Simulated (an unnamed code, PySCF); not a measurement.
C3H9NSi, SMILES C/N=C/[SiH2]C. Atoms are numbered in the order given.

```xyz
14

C      2.3798    -1.2856    -0.0579
N      1.0163    -0.8191    -0.0472
C      0.7939     0.4345     0.0521
Si    -0.9963     1.0515     0.0660
C     -2.1566    -0.4087    -0.0722
H      2.5248    -2.0004     0.7699
H      2.5610    -1.8539    -0.9860
H      3.1351    -0.4759     0.0252
H      1.6471     1.1558     0.1295
H     -1.1734     2.0156    -1.0679
H     -1.2204     1.8265     1.3291
H     -1.9909    -1.1011     0.7675
H     -3.2125    -0.0968    -0.0708
H     -1.9525    -0.9639    -1.0006
```
Charge 0, spin multiplicity 1.

Coordinates come from a r2SCAN-D4/def2-SVP optimisation. The structure was generated by enumeration; whether it is a known compound was not checked. Other conformers were not sampled.

Two levels are set side by side: PBE-D3(BJ)/def2-SVP (unnamed code) and r2SCAN-D4/def2-SVP (unnamed code). Each level has its own optimised geometry; the coordinates shown are those of the second. Frequencies come from the Hessian of PySCF at each geometry. Differences are taken from unrounded values.

```
quantity                            r2SCAN-D4  PBE-D3(BJ)  PBE-D3(BJ) minus r2SCAN-D4
----------------------------------  ---------  ----------  --------------------------
mean bond length (Å)                    1.325       1.333                       0.008
bond C1–N2 (Å)                          1.441       1.445                       0.003
bond N2–C3 (Å)                          1.277       1.283                       0.006
bond C3–Si4 (Å)                         1.894       1.902                       0.008
bond Si4–C5 (Å)                         1.870       1.882                       0.011
bond C1–H6 (Å)                          1.103       1.111                       0.008
bond C1–H7 (Å)                          1.103       1.111                       0.008
bond C1–H8 (Å)                          1.110       1.119                       0.009
bond C3–H9 (Å)                          1.120       1.127                       0.007
bond Si4–H10 (Å)                        1.499       1.510                       0.011
bond Si4–H11 (Å)                        1.499       1.510                       0.011
bond C5–H12 (Å)                         1.101       1.108                       0.007
bond C5–H13 (Å)                         1.101       1.108                       0.007
bond C5–H14 (Å)                         1.101       1.108                       0.007
highest harmonic wavenumber (cm⁻¹)       3156        3092                         -64
mean harmonic wavenumber (cm⁻¹)          1358        1321                         -37
zero-point energy (kcal/mol)            69.89       68.00                       -1.89
```
